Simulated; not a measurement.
The numbers below are computed, except where a source is named.
All-electron atom: Ag in [Kr] 4d10 5s1.

Level of theory: Dirac Kohn-Sham, BLYP, spin-unpolarised, spherical densities, point nucleus (a radial shooting solver on a logarithmic mesh with Libxc functionals).

Energy parts (eV):
total: -144705.385
kinetic: 151449.540
electron-nucleus: -350918.889
Hartree: 58846.155
exchange-correlation: -4082.191

Orbitals (lengths in bohr, moments of r in powers of bohr; r(max) is where P^2 peaks):
[
 {"orbital": "1s1/2", "occ.": "2", "eigenvalue (eV)": "-25319.81", "<r^2>": "0.001308", "r(max)": "0.02015", "<1/r>": "49.44"},
 {"orbital": "2s1/2", "occ.": "2", "eigenvalue (eV)": "-3727.002", "<r^2>": "0.02140", "r(max)": "0.1141", "<1/r>": "11.39"},
 {"orbital": "2p1/2", "occ.": "2", "eigenvalue (eV)": "-3463.781", "<r^2>": "0.01599", "r(max)": "0.08817", "<1/r>": "11.37"},
 {"orbital": "2p3/2", "occ.": "4", "eigenvalue (eV)": "-3288.359", "<r^2>": "0.01732", "r(max)": "0.09243", "<1/r>": "10.68"},
 {"orbital": "3s1/2", "occ.": "2", "eigenvalue (eV)": "-682.9864", "<r^2>": "0.1554", "r(max)": "0.3328", "<1/r>": "3.982"},
 {"orbital": "3p1/2", "occ.": "2", "eigenvalue (eV)": "-578.2915", "<r^2>": "0.1508", "r(max)": "0.3192", "<1/r>": "3.888"},
 {"orbital": "3p3/2", "occ.": "4", "eigenvalue (eV)": "-547.3403", "<r^2>": "0.1599", "r(max)": "0.3291", "<1/r>": "3.721"},
 {"orbital": "3d3/2", "occ.": "4", "eigenvalue (eV)": "-361.8996", "<r^2>": "0.1409", "r(max)": "0.2720", "<1/r>": "3.557"},
 {"orbital": "3d5/2", "occ.": "6", "eigenvalue (eV)": "-355.6657", "<r^2>": "0.1437", "r(max)": "0.2749", "<1/r>": "3.514"},
 {"orbital": "4s1/2", "occ.": "2", "eigenvalue (eV)": "-94.8992", "<r^2>": "0.9422", "r(max)": "0.8223", "<1/r>": "1.523"},
 {"orbital": "4p1/2", "occ.": "2", "eigenvalue (eV)": "-61.9489", "<r^2>": "1.100", "r(max)": "0.8593", "<1/r>": "1.399"},
 {"orbital": "4p3/2", "occ.": "4", "eigenvalue (eV)": "-56.8321", "<r^2>": "1.173", "r(max)": "0.8843", "<1/r>": "1.345"},
 {"orbital": "4d3/2", "occ.": "4", "eigenvalue (eV)": "-7.6748", "<r^2>": "2.468", "r(max)": "1.029", "<1/r>": "0.9786"},
 {"orbital": "4d5/2", "occ.": "6", "eigenvalue (eV)": "-7.1170", "<r^2>": "2.573", "r(max)": "1.041", "<1/r>": "0.9611"},
 {"orbital": "5s1/2", "occ.": "1", "eigenvalue (eV)": "-4.4546", "<r^2>": "11.68", "r(max)": "2.504", "<1/r>": "0.4064"}
]

The highest occupied level is 5s1/2 at -4.455 eV. For comparison, the ionisation energy in NIST's Atomic Spectra Database is 7.576 eV (measured). In exact Kohn-Sham theory the highest level is minus the ionisation energy, but local and semilocal functionals leave it too shallow, through self-interaction and a potential that decays too fast; potentials with the right tail come closer. The density falls to 0.001 e/bohr^3 at r = 4.27 bohr.

Beside tabulated values, note that spin-unpolarised runs miss the spin-polarisation part of the exchange energy of open shells.

Cost: the run behind this took 0.14 s of wall time on one thread of Arm Neoverse V2. The host was shared, so the time is rough.
